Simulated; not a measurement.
Se15+, 19 electrons, occupied as [Ne] 3s2 3p5.75 3d1.25 (fractional occupations, a model configuration). All-electron calculation, scalar-relativistic Kohn-Sham, PBE, spin-polarised, spherical densities, finite nucleus; open shells are filled with parallel spins first; Fermi nuclear charge, rms radius 4.14 fm. Program: a radial shooting solver on a logarithmic mesh with Libxc functionals.

Unscreened Slater integrals over Kohn-Sham orbitals (eV). They are taken over the spin-up orbitals. Empty in this configuration: 4s.

\begin{tabular}{lr}
integral & value \\ \hline
F0(3d,3d) & 52.022 \\
F2(3d,3d) & 26.408 \\
F4(3d,3d) & 16.966 \\
F0(3d,3p) & 49.417 \\
F2(3d,3p) & 24.117 \\
G1(3d,3p) & 27.256 \\
G3(3d,3p) & 17.755 \\
F0(3d,3s) & 49.102 \\
G2(3d,3s) & 20.781 \\
F0(3d,2p) & 67.179 \\
F2(3d,2p) & 18.006 \\
G1(3d,2p) & 15.674 \\
G3(3d,2p) & 8.9864 \\
F0(3d,4s) & 28.871 \\
G2(3d,4s) & 2.7934 \\
F0(3p,3p) & 47.878 \\
F2(3p,3p) & 24.246 \\
F0(3p,3s) & 47.562 \\
G1(3p,3s) & 31.319 \\
F0(3p,2p) & 63.869 \\
F2(3p,2p) & 14.898 \\
G0(3p,2p) & 5.9229 \\
G2(3p,2p) & 6.3810 \\
F0(3p,4s) & 28.507 \\
G1(3p,4s) & 2.8612 \\
F0(3s,3s) & 47.337 \\
F0(3s,2p) & 62.322 \\
G1(3s,2p) & 5.9255 \\
F0(3s,4s) & 28.442 \\
G0(3s,4s) & 2.1488 \\
F0(2p,2p) & 145.71 \\
F2(2p,2p) & 68.985 \\
F0(2p,4s) & 32.444 \\
G1(2p,4s) & 1.5788 \\
F0(4s,4s) & 23.072 \\
\end{tabular}

Derived for the open shells (J is the average intra-shell exchange parameter used in DFT+U). 3p: J = F2/5 = 4.849 eV. 3d: Racah B = F2/49 - 5 F4/441 = 0.3466 eV, C = 35 F4/441 = 1.347 eV, C/B = 3.89, F4/F2 = 0.642, J = (F2 + F4)/14 = 3.098 eV.

The run behind this took 0.21 s of wall time on one thread (processor not recorded).
